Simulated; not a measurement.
Reaction (redistribution): `F[SiH](F)N[SiH2]Cl` + `C[O][AlH][Cl]` → `F[SiH](F)N[SiH3]` + `C[O][Al]([Cl])[Cl]`

Calculated with an electronic-structure code (gas phase, PBE0-D4/def2-TZVP geometries, no zero-point term in ΔE). CCSD(T)/CBS is the MP2 limit (def2-TZVPP, def2-QZVPP) plus CCSD(T) − MP2 in def2-TZVPP, frozen cores. DFT in def2-TZVPP. B3LYP here is the variant with VWN-RPA as its local correlation; programs differ in this. One conformer a species, not always the lowest.

```csv
level,ΔE (kJ/mol)
B3LYP-D4,-45.1
HF/def2-TZVPP,-53.8
```

Problem. What does CCSD(T)/CBS give? (Estimate.)

Solution. Computed: -48.5 kJ/mol. The listed levels differ from it by 3.4, -5.3 kJ/mol.

Largest T1 diagnostic among the species: 0.011.

From PBE to PBE0 (25 % exact exchange), in def2-TZVPP and without D4, ΔE moves by −3.0 kJ/mol. In def2-TZVPP, CCSD(T) changes the Hartree–Fock value by +4.1 kJ/mol (the triples alone add +1.0 kJ/mol) and MP2 changes it by +4.6 kJ/mol.

CCSD(T)/CBS has its own doubt, a few kJ/mol and more with outer-core shells, so smaller differences from it don't rank the levels.

Wall-clock times of runs on species here (8 to 10 atoms): PBE0-D4/def2-TZVPP single point (4 runs), 2.5 to 4.5 s each; CCSD(T)/def2-TZVPP single point (4 runs), 38 s to 5.7 min each. They ran on 2 to 4 threads of Arm Neoverse V1 or Arm Neoverse V2 (where recorded). Some hosts were shared, and the program was a development build.
